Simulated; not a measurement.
Values are calculated unless marked as measured or tabulated.
The erbium ion Er3+, configuration [Xe] 4f11. Code: a radial shooting solver on a logarithmic mesh with Libxc functionals. Model: scalar-relativistic Kohn-Sham, SOGGA, spin-polarised, spherical densities, finite nucleus; open shells are filled with parallel spins first (spin-orbit coupling, left out, can overturn this in heavy ions); Fermi nuclear charge, rms radius 5.2516 fm.

Unscreened Slater integrals over Kohn-Sham orbitals (cm^-1). They are taken over the spin-up orbitals. Empty in this configuration: 5d.

\begin{tabular}{lr}
integral & value \\ \hline
F0(4f,4f) & 269140 \\
F2(4f,4f) & 126580 \\
F4(4f,4f) & 79149 \\
F6(4f,4f) & 56865 \\
F0(4f,5p) & 166780 \\
F2(4f,5p) & 56439 \\
G2(4f,5p) & 28924 \\
G4(4f,5p) & 22380 \\
F0(4f,5s) & 187770 \\
G3(4f,5s) & 34289 \\
F0(4f,5d) & 122650 \\
F2(4f,5d) & 30262 \\
F4(4f,5d) & 14746 \\
G1(4f,5d) & 14372 \\
G3(4f,5d) & 11552 \\
G5(4f,5d) & 8770.8 \\
F0(5p,5p) & 138570 \\
F2(5p,5p) & 74797 \\
F0(5p,5s) & 148310 \\
G1(5p,5s) & 99066 \\
F0(5p,5d) & 111130 \\
F2(5p,5d) & 53691 \\
G1(5p,5d) & 62860 \\
G3(5p,5d) & 38781 \\
F0(5s,5s) & 161100 \\
F0(5s,5d) & 115410 \\
G2(5s,5d) & 39356 \\
F0(5d,5d) & 96178 \\
F2(5d,5d) & 50418 \\
F4(5d,5d) & 33324 \\
\end{tabular}

Derived for the open shells (J is the average intra-shell exchange parameter used in DFT+U). 4f: F4/F2 = 0.625, F6/F2 = 0.449, J = (286 F2 + 195 F4 + 250 F6)/6435 = 10230 cm^-1.

Time and hardware: the run behind this took 0.28 s of wall time on one thread (processor not recorded).
